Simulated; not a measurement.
Values are calculated unless marked as measured or tabulated.
All-electron atom: the curium ion Cm77+ in [Ar] 3d1. Code: a radial shooting solver on a logarithmic mesh with Libxc functionals. Model: scalar-relativistic Kohn-Sham, r2SCAN, spin-unpolarised, spherical densities, finite nucleus; meta-GGA in the generalised Kohn-Sham scheme; Fermi nuclear charge, rms radius 5.8153 fm.

Unscreened Slater integrals over Kohn-Sham orbitals (cm^-1).

| integral | value |
|---|---|
| F0(3d,3d) | 1645200 |
| F2(3d,3d) | 852970 |
| F4(3d,3d) | 552470 |
| F0(3d,3p) | 1530900 |
| F2(3d,3p) | 733490 |
| G1(3d,3p) | 776220 |
| G3(3d,3p) | 522560 |
| F0(3d,3s) | 1549000 |
| G2(3d,3s) | 641800 |
| F0(3d,2p) | 2076400 |
| F2(3d,2p) | 635330 |
| G1(3d,2p) | 604290 |
| G3(3d,2p) | 347800 |
| F0(3p,3p) | 1467600 |
| F2(3p,3p) | 728790 |
| F0(3p,3s) | 1479100 |
| G1(3p,3s) | 962400 |
| F0(3p,2p) | 1947200 |
| F2(3p,2p) | 502890 |
| G0(3p,2p) | 204970 |
| G2(3p,2p) | 226350 |
| F0(3s,3s) | 1494600 |
| F0(3s,2p) | 1948000 |
| G1(3s,2p) | 208640 |
| F0(2p,2p) | 3989900 |
| F2(2p,2p) | 1871000 |

Derived for the open shells (J is the average intra-shell exchange parameter used in DFT+U). 3d: Racah B = F2/49 - 5 F4/441 = 11140 cm^-1, C = 35 F4/441 = 43850 cm^-1, C/B = 3.93, F4/F2 = 0.648, J = (F2 + F4)/14 = 100400 cm^-1.

The calculation behind this took 0.09 s (wall time) on one thread of Arm Neoverse N1. The host was shared with other jobs, which can slow a run.
